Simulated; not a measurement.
lead atom (Pb), triplet (core potentials on Pb).

The input:
Input:
```yaml
crystal:
  periodic: [false, false, false]
  atoms:
    - {symbol: Pb, position_ang: [0.00000000, 0.00000000, 0.00000000]}
basis:
  gaussian:
    orbitals: def2-TZVP
hamiltonian:
  xc: hf
magnetization: {spin_polarized: true, initial_magnetization: 2}
```

What does this run give for the <S^2>, total energy, number of basis functions?


```json
{
  "<S^2>": "2.010",
  "total_energy": "-191.835522 Ha",
  "number_of_basis_functions": "50"
}
```
